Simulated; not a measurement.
Species: O2+. Configuration: [He] 2s2 2p1 3d1 (not the ground configuration).

Calculated with a radial shooting solver on a logarithmic mesh with Libxc functionals: Dirac Kohn-Sham, BLYP, spin-unpolarised, spherical densities, point nucleus; open shells fill j = l - 1/2 first.

Energy parts (Ry):
| part | energy |
|---|---|
| total | -143.59573 |
| kinetic | 143.56931 |
| electron-nucleus | -320.68699 |
| Hartree | 47.33592 |
| exchange-correlation | -13.81397 |

Orbitals (lengths in bohr, moments of r in powers of bohr; r(max) is where P^2 peaks):
| orbital | occ. | eigenvalue (Ry) | r(max) | small-component weight |
|---|---|---|---|---|
| 1s1/2 | 2 | -42.46211 | 0.1290 | 7.77e-04 |
| 2s1/2 | 2 | -5.11754 | 0.8065 | 1.16e-04 |
| 2p1/2 | 1 | -4.06443 | 0.7007 | 1.05e-04 |
| 2p3/2 | 0 | -4.05982 | 0.7015 | 1.05e-04 |
| 3s1/2 | 0 | -1.34960 | 2.585 | 2.74e-05 |
| 3p1/2 | 0 | -1.10858 | 2.746 | 2.38e-05 |
| 3p3/2 | 0 | -1.10790 | 2.748 | 2.37e-05 |
| 3d3/2 | 1 | -0.82768 | 2.630 | 1.76e-05 |
| 3d5/2 | 0 | -0.82761 | 2.630 | 1.76e-05 |

The highest occupied level is 3d3/2 at -11.261 eV. The configuration is held as typed, so some empty levels lie below it. The density falls to 0.001 e/bohr^3 at r = 4.00 bohr. Summed over all electrons, <r^2> = 15.14 bohr^2, which gives a Langevin (diamagnetic) susceptibility term of -12 x 10^-6 cm^3/mol.

Run time: the calculation behind this took 0.06 s on one thread of Arm Neoverse V2. The host was shared with other jobs, which can slow a run.
